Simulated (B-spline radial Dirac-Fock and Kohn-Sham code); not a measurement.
# Cf²⁺ 4f5/2: cross section and angular parameters

System: the Cf²⁺ ion, [Rn] 5f10; threshold 562.1 eV (orbital energy of the model). The computed values come from a B-spline atomic structure program: Dirac-Hartree-Slater photoionisation with a Latter tail; cross sections with all multipoles, angular parameters from the dipole term and its interference with E2.

For linearly polarised light dσ/dΩ = σ/(4π) [1 + β P₂(cos θ) + (δ + γ cos²θ) sin θ cos φ], with θ from the polarisation vector and φ the angle between the beam and the projection of the electron momentum on the plane normal to the polarisation.

| hν (eV) | σ (kb) | β | γ | δ |
| --- | --- | --- | --- | --- |
| 600 | 149 | 1.636 | 0.137 | -0.005 |
| 994 | 1040 | 0.480 | -0.057 | 0.004 |
| 1000 | 1030 | 0.486 | -0.057 | 0.004 |
| 1300 | 583 | 0.716 | -0.056 | 0.024 |
| 1540 | 382 | 0.837 | -0.028 | 0.039 |
| 1650 | 318 | 0.879 | -0.010 | 0.046 |
| 2010 | 184 | 0.974 | 0.066 | 0.065 |
| 2260 | 130 | 1.014 | 0.127 | 0.077 |
| 2440 | 104 | 1.035 | 0.173 | 0.085 |
| 3350 | ? | ? | ? | ? |
| 3570 | 31.0 | 1.082 | 0.465 | 0.131 |
| 3590 | 30.5 | 1.082 | 0.470 | 0.132 |
| 4560 | 13.5 | 1.068 | 0.699 | 0.167 |
| 6000 | 5.09 | 1.025 | 0.989 | 0.217 |
| 7400 | 2.34 | 0.976 | 1.222 | 0.263 |
| 8047.8 | 1.70 | 0.954 | 1.316 | 0.284 |
| 9251.7 | 0.996 | 0.915 | 1.473 | 0.323 |
| 11700 | 0.394 | 0.843 | 1.733 | 0.398 |
| 12000 | 0.356 | 0.835 | 1.761 | 0.407 |

Q: Give the values at 3350 eV.

A: σ = 38.3 kb, β = 1.080, γ = 0.409, δ = 0.123.
